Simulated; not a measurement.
Correlation energies from several functionals, in hartree. Species: Si3+ [Ne] 3s1; Mn [Ar] 3d5 4s2. All-electron calculation, non-relativistic Kohn-Sham, exchange-only B88, spin-polarised, spherical densities, point nucleus. Program: a radial shooting solver on a logarithmic mesh with Libxc functionals. Every spin shell is full or empty, so the densities are truly spherical. Functionals are evaluated on that one density, not self-consistently.

functional      Si3+        Mn
PW92        -0.90808   -2.0501
PZ          -0.90504   -2.0393
Chachiyo    -0.89245   -2.0098
PBE         -0.39998   -1.0397
LYP         -0.45504   -1.0830
PW91        -0.44515   -1.1351
AM05        -0.81943   -1.8775
TPSS        -0.40146   -1.0441
SCAN        -0.39825   -1.0566
B95         -0.48027   -1.2315
Tao-Mo      -0.36226  -0.98008

Timing: of two timed runs behind this, the shorter took 0.12 s of wall time and the longer 0.17 s, on one thread (processor not recorded).
